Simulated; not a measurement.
Consider the substitution at a C–In bond: `[CH3][In]([SH])[SH]` + `BNCO` → `BNCOC` + `[SH][InH][SH]`.

Isolated molecules relaxed with PBE0-D4/def2-TZVP; ΔE leaves out vibrations. CCSD(T)/CBS adds triple-zeta CCSD(T) − MP2 to the extrapolated MP2 energy (def2 sets, frozen cores). Functionals use def2-TZVPP. B3LYP here is the variant with VWN-RPA as its local correlation; programs differ in this. Elements past krypton have def2 core potentials. For In outer-core shells are correlated without core-valence functions, which leaves a few kJ/mol of doubt a bond. Each species was taken in one conformer, which may not be the lowest.

`[CH3][In]([SH])[SH]`:

```xyz
9

C    -0.284    0.779   -1.455
In    0.050   -0.033    0.494
S    -0.038    1.283    2.483
S     0.549   -2.330    0.931
H    -0.507    1.842   -1.385
H    -1.121    0.261   -1.926
H     0.607    0.634   -2.066
H     0.240    0.246    3.290
H     0.505   -2.682   -0.365
```

`BNCO`:

Z-matrix (Å, degrees):
```
C
N 1 1.438
O 1 1.402 2 112.7
H 1 1.095 2 107.2 3 -123.9
H 1 1.093 2 110.7 3 117.5
B 2 1.387 1 126.3 3 115.7
H 2 1.010 1 113.3 3 -62.8
H 3 0.962 1 107.9 2 -61.5
H 6 1.198 2 118.5 1 0.6
H 6 1.196 2 119.2 1 -179.3
```

`BNCOC`:

Z-matrix (Å, degrees):
```
C
N 1 1.425
O 1 1.404 2 109.3
H 1 1.102 2 110.8 3 -120.3
H 1 1.098 2 108.4 3 120.9
B 2 1.387 1 126.1 3 -110.9
H 2 1.009 1 113.6 3 65.9
C 3 1.402 1 112.0 2 -176.7
H 6 1.196 2 118.9 1 178.8
H 6 1.197 2 118.7 1 -1.9
H 8 1.099 3 111.6 1 59.9
H 8 1.090 3 107.4 1 179.3
H 8 1.099 3 111.6 1 -61.5
```

`[SH][InH][SH]`:

Cartesian coordinates in Å:
```
S 1.698 0.212 -0.787
In -0.577 0.290 -0.085
S -1.093 -1.285 1.621
H 1.552 1.196 -1.691
H -1.737 1.360 -0.728
H 0.157 -1.773 1.670
```

```json
{"level": "PBE-D4", "ΔE (kJ/mol)": "74.5", "difference from CCSD(T)/CBS": "-7.7"}
{"level": "r2SCAN-D4", "ΔE (kJ/mol)": "73.4", "difference from CCSD(T)/CBS": "-8.8"}
{"level": "PBE0-D4", "ΔE (kJ/mol)": "74.1", "difference from CCSD(T)/CBS": "-8.1"}
{"level": "B3LYP-D4", "ΔE (kJ/mol)": "70.9", "difference from CCSD(T)/CBS": "-11.3"}
{"level": "ωB97X-V", "ΔE (kJ/mol)": "68.7", "difference from CCSD(T)/CBS": "-13.5"}
{"level": "ωB97M-V", "ΔE (kJ/mol)": "73.2", "difference from CCSD(T)/CBS": "-9.0"}
{"level": "B2PLYP", "ΔE (kJ/mol)": "75.8", "difference from CCSD(T)/CBS": "-6.4"}
{"level": "PBE", "ΔE (kJ/mol)": "74.4", "difference from CCSD(T)/CBS": "-7.8"}
{"level": "r2SCAN", "ΔE (kJ/mol)": "73.4", "difference from CCSD(T)/CBS": "-8.8"}
{"level": "PBE0", "ΔE (kJ/mol)": "73.8", "difference from CCSD(T)/CBS": "-8.4"}
{"level": "B3LYP", "ΔE (kJ/mol)": "70.5", "difference from CCSD(T)/CBS": "-11.7"}
{"level": "HF/def2-TZVPP", "ΔE (kJ/mol)": "59.2", "difference from CCSD(T)/CBS": "-23.0"}
{"level": "MP2/def2-TZVPP", "ΔE (kJ/mol)": "88.1", "difference from CCSD(T)/CBS": "5.9"}
{"level": "SCS-MP2/def2-TZVPP", "ΔE (kJ/mol)": "80.1", "difference from CCSD(T)/CBS": "-2.1"}
{"level": "CCSD/def2-TZVPP", "ΔE (kJ/mol)": "76.4", "difference from CCSD(T)/CBS": "-5.8"}
{"level": "CCSD(T)/def2-TZVPP", "ΔE (kJ/mol)": "78.4", "difference from CCSD(T)/CBS": "-3.8"}
{"level": "HF/def2-QZVPP", "ΔE (kJ/mol)": "59.2", "difference from CCSD(T)/CBS": "-23.0"}
{"level": "MP2/def2-QZVPP", "ΔE (kJ/mol)": "90.2", "difference from CCSD(T)/CBS": "8.0"}
{"level": "SCS-MP2/def2-QZVPP", "ΔE (kJ/mol)": "82.3", "difference from CCSD(T)/CBS": "0.1"}
{"level": "HF/CBS(def2)", "ΔE (kJ/mol)": "59.2", "difference from CCSD(T)/CBS": "-23.0"}
{"level": "MP2/CBS(def2)", "ΔE (kJ/mol)": "91.8", "difference from CCSD(T)/CBS": "9.6"}
{"level": "CCSD/CBS(def2)", "ΔE (kJ/mol)": "80.1", "difference from CCSD(T)/CBS": "-2.1"}
{"level": "CCSD(T)/CBS", "ΔE (kJ/mol)": "82.2", "difference from CCSD(T)/CBS": "0"}
```

Largest T1 diagnostic among the species: 0.014.

In def2-TZVPP, CCSD(T) changes the Hartree–Fock value by +19.2 kJ/mol (the triples alone add +2.1 kJ/mol) and MP2 changes it by +28.8 kJ/mol.

CCSD(T)/CBS has its own doubt, a few kJ/mol and more with outer-core shells, so smaller differences from it don't rank the levels.

Wall-clock times of runs on species here (6 to 13 atoms): PBE-D4/def2-TZVPP single point (4 runs), 1.9 to 2.7 s each; B3LYP-D4/def2-TZVPP single point (4 runs), 3.3 to 6.5 s each; wB97X-V/def2-TZVPP single point (4 runs), 6 to 8.5 s each; wB97M-V/def2-TZVPP single point (4 runs), 8.5 to 14 s each; PBE0-D4/def2-TZVP relaxation (4 runs), 17 to 35 s each; PBE0-D4/def2-TZVP vibrational analysis (3 runs), 87 s to 2.8 min each. They ran on 2 to 4 threads of various AMD EPYC, Arm Neoverse and Intel Xeon processors. The hosts were shared, so the times are rough. The program was a development build.
